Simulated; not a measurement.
All-electron atom: No12+ in [Rn] 5f4. Method: non-relativistic Kohn-Sham, PBE, spin-polarised, spherical densities, point nucleus; open shells are filled with parallel spins first (spin-orbit coupling, left out, can overturn this in heavy ions); relativity is left out, which matters for an element this heavy; computed with a radial shooting solver on a logarithmic mesh with Libxc functionals.

Unscreened Slater integrals over Kohn-Sham orbitals (eV). They are taken over the spin-up orbitals.

\begin{tabular}{lr}
integral & value \\ \hline
F0(6p,6p) & 19.187 \\
F2(6p,6p) & 10.612 \\
F0(6p,6s) & 19.665 \\
G1(6p,6s) & 13.759 \\
F0(6p,5f) & 22.404 \\
F2(6p,5f) & 9.0293 \\
G2(6p,5f) & 3.4935 \\
G4(6p,5f) & 3.0207 \\
F0(6p,5d) & 22.996 \\
F2(6p,5d) & 8.2325 \\
G1(6p,5d) & 2.1012 \\
G3(6p,5d) & 2.1805 \\
F0(6s,6s) & 20.199 \\
F0(6s,5f) & 23.305 \\
G3(6s,5f) & 3.8323 \\
F0(6s,5d) & 23.968 \\
G2(6s,5d) & 2.5936 \\
F0(5f,5f) & 31.139 \\
F2(5f,5f) & 16.171 \\
F4(5f,5f) & 10.901 \\
F6(5f,5f) & 8.1503 \\
F0(5f,5d) & 33.075 \\
F2(5f,5d) & 17.133 \\
F4(5f,5d) & 11.576 \\
G1(5f,5d) & 21.287 \\
G3(5f,5d) & 13.524 \\
G5(5f,5d) & 9.8022 \\
F0(5d,5d) & 35.492 \\
F2(5d,5d) & 18.889 \\
F4(5d,5d) & 12.997 \\
\end{tabular}

Derived for the open shells (J is the average intra-shell exchange parameter used in DFT+U). 5f: F4/F2 = 0.674, F6/F2 = 0.504, J = (286 F2 + 195 F4 + 250 F6)/6435 = 1.366 eV.

The calculation behind this took 0.23 s (wall time) on one thread (processor not recorded).
